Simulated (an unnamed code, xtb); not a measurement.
One start relaxed at several levels (xtb for GFN2-xTB, else the unnamed code in def2-SVP; the unnamed code runs unrestricted): [hexachlorodisiloxane]+ (intended: bonds 6 Cl–Si, 2 O–Si), torsions set: Cl1-Si2-O5-Si6 = 120 deg, Si2-O5-Si6-Cl7 = 120 deg.

```xyz
9

Cl    -1.3256     0.2251    -2.6721
Si    -0.9217     0.9843    -0.8697
Cl     0.4412     2.4389    -0.9462
Cl    -2.5822     1.5475     0.0871
O     -0.2274    -0.2028    -0.0021
Si     0.8642    -1.0280     0.8764
Cl     0.0428    -1.4236     2.6538
Cl     2.4740     0.1412     1.0472
Cl     1.2349    -2.6826    -0.1743
```
Charge +1, spin multiplicity 2.

PBE started from a stationary point reached with GFN2-xTB; PBE0 started from a stationary point reached with GFN2-xTB. Bonds are judged by distance (1.2 times the sum of covalent radii, 1.32 for bridging hydrogen, 1.5 where pieces are held stiffly; atoms across a flat four-ring of two O, N, S or halogen bridges, and doubly bridged s-block atoms, are not joined).

The multiplicity alone is fixed; the levels may sit in different spatial states.

```csv
level,first stationary point,lowering from it (kcal/mol),final structure,point group,Cl–Si bonds (Å),O–Si bonds (Å),lowest mode (cm⁻¹),"rough cost (core-s, shared machine)"
GFN2-xTB,very flat minimum (lowest mode 4 cm⁻¹; its symmetry is not resolved),0.0,same bonds,D3h,2.004 to 2.005,1.629,4,-
PBE,very flat minimum (lowest mode 5 cm⁻¹; its symmetry is not resolved),0.0,same bonds,D3h,2.050,1.643,5,900 (from a pre-relaxed start)
PBE0,very flat minimum (lowest mode 6 cm⁻¹; its symmetry is not resolved),0.0,same bonds,D3h,(withheld),(withheld),6,2000 (from a pre-relaxed start)
```

Estimate the withheld PBE0 entries.


- PBE0, Cl–Si bonds (Å): 2.031
- PBE0, O–Si bonds (Å): 1.627

GFN2-xTB: Another start of this set ends 0.44 kcal/mol lower at this level (same bonds; that end against this one: Cl–Si 1.96/2.19 against 2.00 Å; sorted bond angles differing by up to 29°, perhaps another electronic state; Cs).
GFN2-xTB: This xTB method has no spin polarisation; the multiplicity only sets the occupations.
PBE, PBE0: At the end point <S²> = 0.75.
PBE0: Another start of this set ends 8.03 kcal/mol lower at this level (same bonds; that end against this one: Cl–Si 1.99/2.17 against 2.03 Å; sorted bond angles differing by up to 33°, perhaps another electronic state; C2v).
